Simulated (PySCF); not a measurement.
Level of theory: CAM-B3LYP-D3(BJ)/def2-TZVP (PySCF).

```python
import json, numpy as np
from pyscf import gto, dft
from fastk import lowrank_exchange
atoms = """
F      1.548479    -0.151337    -0.038281
Si    -0.042729     0.004176     0.001056
H     -0.376754     1.408537    -0.298955
H     -0.619678    -0.896313    -1.013861
H     -0.509318    -0.365064     1.350041
"""
def scf(charge, spin, dm0=None):
    mol = gto.M(atom=atoms, basis='def2-tzvp', ecp={}, charge=charge, spin=spin, verbose=4, max_memory=5040)
    mf = dft.KS(mol, xc='cam-b3lyp').density_fit(auxbasis="def2-universal-jkfit")
    mf.disp = 'd3bj'
    mf.grids.level = 3
    mf.conv_tol = 1e-8
    mf.max_cycle = 60
    mf.kernel(dm0)
    if not mf.converged:
        mf = mf.newton().run(mf.mo_coeff, mf.mo_occ).undo_soscf()
    return mf
mf = scf(0, 0)
lowrank_exchange(mf)  # same exchange matrices as the stock routine, built faster for response steps
e, occ = np.ravel(mf.mo_energy), np.ravel(mf.mo_occ)
ev = 27.211386245988
occupied, empty = np.sort(e[occ > 0]) * ev, np.sort(e[occ == 0]) * ev
print("highest occupied levels (eV):", np.round(occupied[-6:], 3))
print("lowest empty levels (eV):", np.round(empty[:6], 3))
res = dict(converged=bool(mf.converged), energy=mf.e_tot, dispersion=float(mf.get_dispersion()) if mf.do_disp() else 0.0, nlc=bool(mf.do_nlc()), nao=mf.mol.nao, cycles=mf.cycles,
           occupied=occupied[-8:].tolist(), empty=empty[:8].tolist(), dipole=mf.dip_moment().tolist(), s2=float(mf.spin_square()[0]),
           mulliken=mf.mulliken_pop(verbose=3)[1].tolist(), meta_lowdin=mf.mulliken_meta(verbose=3)[1].tolist())
mf.grids = dft.gen_grid.Grids(mf.mol).set(level=1).build()  # coarser grid for the response steps
res["stable_to_uks"] = bool(mf.stability(internal=False, external=True, return_status=True)[3])
for singlet, n in ((True, 6), (False, 3)):
    td = mf.TDA(); td.singlet = singlet; td.nstates = n; td.conv_tol = 1e-4; td.kernel(); td.analyze(verbose=3)
    res["singlets" if singlet else "triplets"] = dict(e=(td.e * ev).tolist(), converged=np.ravel(td.converged).tolist(), f=td.oscillator_strength().tolist() if singlet else None)
dm = mf.make_rdm1()
res["vertical"] = []
for charge, spin in [(1, 1)]:
    ion = scf(charge, spin, np.array([dm / 2, dm / 2]) if dm.ndim == 2 else dm.sum(0))
    res["vertical"].append(dict(charge=charge, spin=spin, energy=ion.e_tot, converged=bool(ion.converged), s2=float(ion.spin_square()[0]), homo=float(np.ravel(ion.mo_energy)[np.ravel(ion.mo_occ) > 0].max() * ev)))
json.dump(res, open("result.json", "w"))
```

Output (fastk is a local helper that only speeds up exchange builds; the second block of atomic charges is the meta-Löwdin one):

```
nuclear repulsion = 63.1551658575291
number of shells = 36
number of NR pGTOs = 133
number of NR cGTOs = 86
basis = def2-tzvp
ecp = {}

******** <class 'pyscf.df.df_jk.DFRKS'> ********
method = DFRKS
initial guess = minao
damping factor = 0
level_shift factor = 0
DIIS = <class 'pyscf.scf.diis.CDIIS'>
diis_start_cycle = 1
diis_space = 8
diis_damp = 0
SCF conv_tol = 1e-08
SCF conv_tol_grad = None
SCF max_cycles = 60
direct_scf = False
XC library pyscf.dft.libxc version 7.1.2
    S. Lehtola, C. Steigemann, M. J. T. Oliveira, and M. A. L. Marques,  SoftwareX 7, 1–5 (2018)
XC functionals = cam-b3lyp
    T. Yanai, D. P. Tew, and N. C. Handy,  Chem. Phys. Lett. 393, 51 (2004)
radial grids:
    Treutler-Ahlrichs [JCP 102, 346 (1995); DOI:10.1063/1.469408] (M4) radial grids

becke partition: Becke, JCP 88, 2547 (1988); DOI:10.1063/1.454033
grids dens level: 3
symmetrized grids: False
small_rho_cutoff = 0
Initial guess from minao.
tot grids = 62872
******** <class 'pyscf.df.df.DF'> ********
auxbasis = def2-universal-jkfit
Create RSH-DF object <pyscf.df.df.DF object at 0x914ffe2a990> for omega=0.33
******** <class 'pyscf.df.df.DF'> ********
auxbasis = auxmol.basis = def2-universal-jkfit
Calc dispersion correction with DFTD3.
Parameters: xc=cam-b3lyp, version=d3bj, atm=False
init E= -391.064986093648
  HOMO = -0.382138150248218  LUMO = -0.0181558949579639  gap/eV = 9.90446
cycle= 1 E= -391.180125800354  delta_E= -0.115  |g|= 0.551  |ddm|= 1.53
  HOMO = -0.360213676192901  LUMO = 0.0239544964578542  gap/eV = 10.45375
cycle= 2 E= -391.145563889413  delta_E= 0.0346  |g|= 0.78  |ddm|= 0.537
  HOMO = -0.417004974795631  LUMO = 0.0266915744040261  gap/eV = 12.07360
cycle= 3 E= -391.229287481545  delta_E= -0.0837  |g|= 0.0262  |ddm|= 0.299
  HOMO = -0.412545477707024  LUMO = 0.0312961140582075  gap/eV = 12.07754
cycle= 4 E= -391.229413839228  delta_E= -0.000126  |g|= 0.00943  |ddm|= 0.0294
  HOMO = -0.413506831011012  LUMO = 0.0306991679145909  gap/eV = 12.08746
cycle= 5 E= -391.22942721527  delta_E= -1.34e-05  |g|= 0.00106  |ddm|= 0.00731
  HOMO = -0.413609884612799  LUMO = 0.0305895582564304  gap/eV = 12.08728
cycle= 6 E= -391.229427428483  delta_E= -2.13e-07  |g|= 0.000211  |ddm|= 0.00103
  HOMO = -0.4135961301946  LUMO = 0.0305984475970718  gap/eV = 12.08715
cycle= 7 E= -391.229427438822  delta_E= -1.03e-08  |g|= 2.93e-05  |ddm|= 0.000241
  HOMO = -0.413598041766852  LUMO = 0.0305972822951688  gap/eV = 12.08717
cycle= 8 E= -391.229427439165  delta_E= -3.43e-10  |g|= 4.7e-06  |ddm|= 4.5e-05
  HOMO = -0.413598103437342  LUMO = 0.0305971028979712  gap/eV = 12.08717
Extra cycle  E= -391.22942743917  delta_E= -5.23e-12  |g|= 4.05e-06  |ddm|= 5.89e-06
converged SCF energy = -391.22942743917
highest occupied levels (eV): [-17.556 -14.41  -14.307 -14.307 -11.255 -11.255]
lowest empty levels (eV): [0.833 2.552 2.552 2.809 5.348 5.348]
Calc dispersion correction with DFTD3.
Parameters: xc=cam-b3lyp, version=d3bj, atm=False
Dipole moment(X, Y, Z, Debye): -1.31461,  0.12848,  0.03250
 ** Mulliken atomic charges  **
charge of    0F =     -0.32092
charge of    1Si =      0.47940
charge of    2H =     -0.05282
charge of    3H =     -0.05282
charge of    4H =     -0.05282
 ** Mulliken atomic charges  **
charge of    0F =     -0.51003
charge of    1Si =      0.85700
charge of    2H =     -0.11566
charge of    3H =     -0.11566
charge of    4H =     -0.11566
tot grids = 19128
rhf_real2complex: lowest eigs of H = [0.2889546  0.28896044 0.35484541]
<class 'pyscf.df.df_jk.DFRKS'> wavefunction is stable in the real -> complex stability analysis
rhf_external: lowest eigs of H = [0.26134865 0.26135793 0.29516193]
<class 'pyscf.df.df_jk.DFRKS'> wavefunction is stable in the RHF/RKS -> UHF/UKS stability analysis

******** <class 'pyscf.tdscf.rks.TDA'> for <class 'pyscf.df.df_jk.DFRKS'> ********
nstates = 6 singlet
deg_eia_thresh = 1.000e-03
wfnsym = None
conv_tol = 0.0001
eigh lindep = 1e-12
eigh level_shift = 0
eigh max_cycle = 100

Excitation energies (eV)
[ 8.11598981  8.11605239  9.69485547 10.43994237 10.44004291 10.54346686]

** Singlet excitation energies and oscillator strengths **
Excited State   1:      8.11599 eV    152.77 nm  f=0.0049
Excited State   2:      8.11605 eV    152.76 nm  f=0.0049
Excited State   3:      9.69486 eV    127.89 nm  f=0.0000
Excited State   4:     10.43994 eV    118.76 nm  f=0.0019
Excited State   5:     10.44004 eV    118.76 nm  f=0.0019
Excited State   6:     10.54347 eV    117.59 nm  f=0.0312

******** <class 'pyscf.tdscf.rks.TDA'> for <class 'pyscf.df.df_jk.DFRKS'> ********
nstates = 3 triplet
deg_eia_thresh = 1.000e-03
wfnsym = None
conv_tol = 0.0001
eigh lindep = 1e-12
eigh level_shift = 0
eigh max_cycle = 100

Excitation energies (eV)
[7.55521975 7.55529685 9.04883769]

** Triplet excitation energies and oscillator strengths **
Excited State   1:      7.55522 eV    164.10 nm  f=0.0000
Excited State   2:      7.55530 eV    164.10 nm  f=0.0000
Excited State   3:      9.04884 eV    137.02 nm  f=0.0000

nuclear repulsion = 63.1551658575291
number of shells = 36
number of NR pGTOs = 133
number of NR cGTOs = 86
basis = def2-tzvp
ecp = {}

******** <class 'pyscf.df.df_jk.DFUKS'> ********
method = DFUKS
initial guess = minao
damping factor = 0
level_shift factor = 0
DIIS = <class 'pyscf.scf.diis.CDIIS'>
diis_start_cycle = 1
diis_space = 8
diis_damp = 0
SCF conv_tol = 1e-08
SCF conv_tol_grad = None
SCF max_cycles = 60
direct_scf = False
number electrons alpha = 13  beta = 12
XC library pyscf.dft.libxc version 7.1.2
    S. Lehtola, C. Steigemann, M. J. T. Oliveira, and M. A. L. Marques,  SoftwareX 7, 1–5 (2018)
XC functionals = cam-b3lyp
    T. Yanai, D. P. Tew, and N. C. Handy,  Chem. Phys. Lett. 393, 51 (2004)
radial grids:
    Treutler-Ahlrichs [JCP 102, 346 (1995); DOI:10.1063/1.469408] (M4) radial grids

becke partition: Becke, JCP 88, 2547 (1988); DOI:10.1063/1.454033
grids dens level: 3
symmetrized grids: False
small_rho_cutoff = 0
tot grids = 62872
******** <class 'pyscf.df.df.DF'> ********
auxbasis = def2-universal-jkfit
Create RSH-DF object <pyscf.df.df.DF object at 0x914d69b7b90> for omega=0.33
******** <class 'pyscf.df.df.DF'> ********
auxbasis = auxmol.basis = def2-universal-jkfit
Calc dispersion correction with DFTD3.
Parameters: xc=cam-b3lyp, version=d3bj, atm=False
init E= -391.229427439171
  alpha nocc = 13  HOMO = -0.413597980786182  LUMO = 0.0305971264767848

WARN: beta  nocc = 12  HOMO -0.413598230048824 >= LUMO -0.413597980786178

WARN: HOMO -0.413597980786182 >= LUMO -0.413597980786178

cycle= 1 E= -390.734434730197  delta_E= 0.495  |g|= 0.186  |ddm|= 0.382
  alpha nocc = 13  HOMO = -0.719584097583962  LUMO = -0.247836216039751
  beta  nocc = 12  HOMO = -0.697601462093168  LUMO = -0.573733281951952
  HOMO = -0.697601462093  LUMO = -0.573733281952  gap/eV = 3.37062
cycle= 2 E= -390.760214509369  delta_E= -0.0258  |g|= 0.0973  |ddm|= 0.31
  alpha nocc = 13  HOMO = -0.702312767525251  LUMO = -0.219483450124279
  beta  nocc = 12  HOMO = -0.676947193304066  LUMO = -0.528840540408723
  HOMO = -0.676947193304  LUMO = -0.528840540409  gap/eV = 4.03019
cycle= 3 E= -390.763272938876  delta_E= -0.00306  |g|= 0.0418  |ddm|= 0.0721
  alpha nocc = 13  HOMO = -0.698889402289932  LUMO = -0.21465437735219
  beta  nocc = 12  HOMO = -0.671735238666862  LUMO = -0.519553399770629
  HOMO = -0.671735238667  LUMO = -0.519553399771  gap/eV = 4.14108
cycle= 4 E= -390.763759331967  delta_E= -0.000486  |g|= 0.0244  |ddm|= 0.0291
  alpha nocc = 13  HOMO = -0.697245832672523  LUMO = -0.214951816968139
  beta  nocc = 12  HOMO = -0.670039081386172  LUMO = -0.517520593640462
  HOMO = -0.670039081386  LUMO = -0.51752059364  gap/eV = 4.15024
cycle= 5 E= -390.763980927713  delta_E= -0.000222  |g|= 0.00355  |ddm|= 0.0126
  alpha nocc = 13  HOMO = -0.697537299722553  LUMO = -0.215447900899939
  beta  nocc = 12  HOMO = -0.670064446258628  LUMO = -0.516824980293379
  HOMO = -0.670064446259  LUMO = -0.516824980293  gap/eV = 4.16986
cycle= 6 E= -390.764001433976  delta_E= -2.05e-05  |g|= 0.00113  |ddm|= 0.0063
  alpha nocc = 13  HOMO = -0.697681902542152  LUMO = -0.215606114191793
  beta  nocc = 12  HOMO = -0.670145242802299  LUMO = -0.516738823023537
  HOMO = -0.670145242802  LUMO = -0.516738823024  gap/eV = 4.17440
cycle= 7 E= -390.764004141385  delta_E= -2.71e-06  |g|= 0.000356  |ddm|= 0.00247
  alpha nocc = 13  HOMO = -0.697645611347827  LUMO = -0.215636443371515
  beta  nocc = 12  HOMO = -0.670130070252704  LUMO = -0.516741793755919
  HOMO = -0.670130070253  LUMO = -0.516741793756  gap/eV = 4.17391
cycle= 8 E= -390.764004594219  delta_E= -4.53e-07  |g|= 0.000229  |ddm|= 0.00086
  alpha nocc = 13  HOMO = -0.697643608118226  LUMO = -0.215644477209402
  beta  nocc = 12  HOMO = -0.670138816384302  LUMO = -0.516742477662596
  HOMO = -0.670138816384  LUMO = -0.516742477663  gap/eV = 4.17413
cycle= 9 E= -390.764004858117  delta_E= -2.64e-07  |g|= 0.000158  |ddm|= 0.000621
  alpha nocc = 13  HOMO = -0.697634532983556  LUMO = -0.215642629945485
  beta  nocc = 12  HOMO = -0.670133685426492  LUMO = -0.516741025304626
  HOMO = -0.670133685426  LUMO = -0.516741025305  gap/eV = 4.17403
cycle= 10 E= -390.764005129625  delta_E= -2.72e-07  |g|= 0.000144  |ddm|= 0.000718
  alpha nocc = 13  HOMO = -0.697645717159363  LUMO = -0.21564434050093
  beta  nocc = 12  HOMO = -0.670138120342649  LUMO = -0.516740679133548
  HOMO = -0.670138120343  LUMO = -0.516740679134  gap/eV = 4.17416
cycle= 11 E= -390.764005417331  delta_E= -2.88e-07  |g|= 0.00014  |ddm|= 0.000793
  alpha nocc = 13  HOMO = -0.697658373857342  LUMO = -0.215643506950961
  beta  nocc = 12  HOMO = -0.670139155387439  LUMO = -0.516738775906482
  HOMO = -0.670139155387  LUMO = -0.516738775906  gap/eV = 4.17424
cycle= 12 E= -390.764005747188  delta_E= -3.3e-07  |g|= 0.000135  |ddm|= 0.000936
  alpha nocc = 13  HOMO = -0.69775925283063  LUMO = -0.215648405916546
  beta  nocc = 12  HOMO = -0.670176448570224  LUMO = -0.516719587021569
  HOMO = -0.67017644857  LUMO = -0.516719587022  gap/eV = 4.17577
cycle= 13 E= -390.764007833819  delta_E= -2.09e-06  |g|= 0.000105  |ddm|= 0.00693
  alpha nocc = 13  HOMO = -0.697841586157219  LUMO = -0.21564003823196
  beta  nocc = 12  HOMO = -0.670229980541691  LUMO = -0.516659147076084
  HOMO = -0.670229980542  LUMO = -0.516659147076  gap/eV = 4.17888
cycle= 14 E= -390.764009755103  delta_E= -1.92e-06  |g|= 7.43e-05  |ddm|= 0.0104
  alpha nocc = 13  HOMO = -0.697873090455933  LUMO = -0.21564164470346
  beta  nocc = 12  HOMO = -0.670158494352805  LUMO = -0.516730821680518
  HOMO = -0.670158494353  LUMO = -0.516730821681  gap/eV = 4.17498
cycle= 15 E= -390.764009953251  delta_E= -1.98e-07  |g|= 4.34e-05  |ddm|= 0.00189
  alpha nocc = 13  HOMO = -0.697856242333199  LUMO = -0.215644245422943
  beta  nocc = 12  HOMO = -0.670226216241701  LUMO = -0.516662787928801
  HOMO = -0.670226216242  LUMO = -0.516662787929  gap/eV = 4.17867
cycle= 16 E= -390.764010247028  delta_E= -2.94e-07  |g|= 7.25e-05  |ddm|= 0.00602
  alpha nocc = 13  HOMO = -0.697873286660818  LUMO = -0.215642945267291
  beta  nocc = 12  HOMO = -0.670178779897547  LUMO = -0.516707779194753
  HOMO = -0.670178779898  LUMO = -0.516707779195  gap/eV = 4.17616
cycle= 17 E= -390.764010253289  delta_E= -6.26e-09  |g|= 2.34e-05  |ddm|= 0.000264
  alpha nocc = 13  HOMO = -0.697883949896524  LUMO = -0.215642531924658
  beta  nocc = 12  HOMO = -0.670159598083089  LUMO = -0.51672702109709
  HOMO = -0.670159598083  LUMO = -0.516727021097  gap/eV = 4.17511
Extra cycle  E= -390.764010253805  delta_E= -5.16e-10  |g|= 9.81e-06  |ddm|= 3.12e-05
converged SCF energy = -390.764010253805  <S^2> = 0.76070552  2S+1 = 2.010677
```

Cost: roughly 40 core-seconds.
